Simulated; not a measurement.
Gd+, 63 electrons, occupied as [Xe] 4f7 5d1 6s1.

All-electron calculation, Dirac Kohn-Sham, LDA (Slater exchange, Perdew-Zunger correlation), spin-unpolarised, spherical densities, finite nucleus; open shells fill j = l - 1/2 first; Fermi nuclear charge, rms radius 5.1569 fm. Program: a radial shooting solver on a logarithmic mesh with Libxc functionals.

Energy parts (eV):
| part | energy |
|---|---|
| total | -306713.26 |
| kinetic | 334330.75 |
| electron-nucleus | -753231.30 |
| Hartree | 118772.82 |
| exchange-correlation | -6585.53 |

Orbitals (lengths in bohr, moments of r in powers of bohr; <r^-3> diverges for s and p1/2):
| orbital | occ. | eigenvalue (eV) | <r^4> | <1/r> | <r^2> | <r^-3> |
|---|---|---|---|---|---|---|
| 1s1/2 | 2 | -50001.04 | 1.144e-06 | 71.58 | 0.0006559 | - |
| 2s1/2 | 2 | -8258.042 | 0.0001813 | 17.08 | 0.01023 | - |
| 2p1/2 | 2 | -7845.578 | 0.0001120 | 17.07 | 0.007422 | - |
| 2p3/2 | 4 | -7150.564 | 0.0001471 | 15.08 | 0.008656 | 9896 |
| 3s1/2 | 2 | -1834.751 | 0.007060 | 6.222 | 0.06831 | - |
| 3p1/2 | 2 | -1655.405 | 0.006411 | 6.142 | 0.06359 | - |
| 3p3/2 | 4 | -1512.908 | 0.007860 | 5.638 | 0.07068 | 2096 |
| 3d3/2 | 4 | -1201.737 | 0.005686 | 5.519 | 0.05639 | 352.5 |
| 3d5/2 | 6 | -1170.659 | 0.006056 | 5.394 | 0.05837 | 313.3 |
| 4s1/2 | 2 | -373.8948 | 0.1741 | 2.606 | 0.3457 | - |
| 4p1/2 | 2 | -304.0689 | 0.1979 | 2.501 | 0.3635 | - |
| 4p3/2 | 4 | -272.1879 | 0.2428 | 2.328 | 0.4026 | 469.5 |
| 4d3/2 | 4 | -156.8606 | 0.3470 | 2.111 | 0.4615 | 67.02 |
| 4d5/2 | 6 | -151.0983 | 0.3708 | 2.068 | 0.4769 | 58.72 |
| 4f5/2 | 6 | -15.4569 | 2.706 | 1.531 | 0.9718 | 8.262 |
| 4f7/2 | 1 | -14.7014 | 2.933 | 1.512 | 1.005 | 7.959 |
| 5s1/2 | 2 | -56.0563 | 5.939 | 1.003 | 1.999 | - |
| 5p1/2 | 2 | -36.7552 | 10.01 | 0.8852 | 2.538 | - |
| 5p3/2 | 4 | -32.3472 | 12.95 | 0.8229 | 2.879 | 63.88 |
| 5d3/2 | 1 | -8.7755 | 108.6 | 0.5161 | 7.602 | 3.750 |
| 5d5/2 | 0 | -8.4635 | 119.9 | 0.5023 | 7.996 | 3.195 |
| 6s1/2 | 1 | -9.5160 | 324.7 | 0.3480 | 14.77 | - |

The highest occupied level is 5d3/2 at -8.775 eV. For comparison, the ionisation energy in NIST's Atomic Spectra Database is 12.08 eV (semi-empirical). In exact Kohn-Sham theory the highest level is minus the ionisation energy, but local and semilocal functionals leave it too shallow, through self-interaction and a potential that decays too fast; potentials with the right tail come closer.

Beside tabulated values, note that spin-unpolarised runs miss the spin-polarisation part of the exchange energy of open shells.

The run behind this took 0.23 s (wall time) on one thread (processor not recorded).
